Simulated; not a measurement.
The mean radii <r> (bohr) of the occupied orbitals of an atom or ion are listed with their occupations. Method: scalar-relativistic Kohn-Sham, r2SCAN, spin-polarised, spherical densities, finite nucleus; meta-GGA in the generalised Kohn-Sham scheme; Fermi nuclear charge, rms radius of each element as measured or else 0.836 A^(1/3) + 0.57 fm; computed with a radial shooting solver on a logarithmic mesh with Libxc functionals.

orbital  occ.      <r>
1s down     1  0.01433
1s up       1  0.01433
2s up       1  0.06019
2s down     1  0.06019
2p up       3  0.05562
2p down     3  0.05562
3s up       1   0.1551
3s down     1   0.1551
3p up       3   0.1586
3p down     3   0.1586
3d up       5   0.1442
3d down     5   0.1442
4s up       1   0.3370
4s down     1   0.3371
4p up       3   0.3610
4p down     3   0.3611
4d up       5   0.3753
4d down     5   0.3752
4f up       7   0.3745
4f down     7   0.3738
5s up       1   0.6953
5s down     1   0.6921
5p up       3   0.7648
5p down     3   0.7615
5d up       4   0.8550

Name the element and its charge. Open shells, if any, are filled with parallel spins first.

Answer. Z = 89, actinium, charge +17: Ac17+ in [Xe] 4f14 5d4. The 1s radius gives Z: for a bare nucleus <r> = (2 gamma + 1)/(2Z) with gamma = sqrt(1 - (Z/c)^2), 0.01416 bohr for Z = 89, and screening makes it slightly larger (0.01433 here). The occupations add up to 72, and the charge is Z minus that.

Cost: the run behind this needed 0.21 s of wall time on one thread (processor not recorded).
